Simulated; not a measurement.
Four-centre ligand exchange

Start structure (CH$_{6}$F$_{2}$OSi, singlet), relaxed at PBE0-D4/def2-TZVP:

```xyz
11
angstrom
Si 0.1212 1.2853 -1.1467
O 0.2647 1.8618 0.3548
F -1.3000 0.6229 -1.3747
F 0.2169 2.4522 -2.2143
H 1.1812 0.3050 -1.3769
H 0.2565 -0.8648 1.4741
C -0.0295 -1.8112 1.0152
H -0.3368 2.5331 0.6803
H -0.8957 -1.6581 0.3717
H 0.8012 -2.1948 0.4228
H -0.2797 -2.5313 1.7938
```

The step: SiH₂OF₂ ([OH][SiH]([F])[F]) + CH₄ → CH₄F₂Si ([CH3][SiH]([F])[F]) + H₂O; bonds formed: Si1–C7, O2–H6; bonds broken: Si1–O2, H6–C7. Program: an electronic-structure code. Basis: def2-TZVPP and def2-QZVPP. Cores are frozen in the correlated methods. Extrapolation: Hartree–Fock as exp(−7.88 √X), correlation as X^−2.97. Energies below are by CCSD(T) at an estimated basis limit (MP2 extrapolated from triple and quadruple zeta, plus CCSD(T) − MP2 in triple zeta).

(1) What are the electronic barrier and the energy of the step, from the start structure to the end structure? (To be estimated.)

The T1 diagnostic stays at or below 0.012.

Answers

(1) The calculation gives: Barrier 3.069 eV; step energy 1.042 eV (uphill); reverse barrier, their difference, 2.026 eV. Barrier and step energy count from the start structure, the reverse barrier from the end structure.

The saddle point: One imaginary mode of 1178i cm⁻¹.
```csv
pair,start (Å),saddle (Å),end (Å)
Si1–C7,3.78,2.13,1.84
O2–H6,2.95,1.28,0.96
Si1–O2,1.61,1.84,3.10
H6–C7,1.09,1.33,4.08
```

Zero-point energy (harmonic, PBE0-D4): ZPE is 2.034 eV at the start and 1.975 eV at the saddle, so the barrier goes from 3.069 to 3.010 eV.

Labels in which every atom is bracketed show which atoms are joined, not bond orders.

For scale, one of the runs: CCSD(T)/def2-TZVPP, 250 basis functions, launched by `dft run in.yaml --threads 8 --pin off --events-out ev --progress --plain --max-ram 19148MiB`. Hardware: 8 CPU threads of an Intel Xeon 6975P-C, shared host. Wall time 22 s; peak host memory 6 GiB.
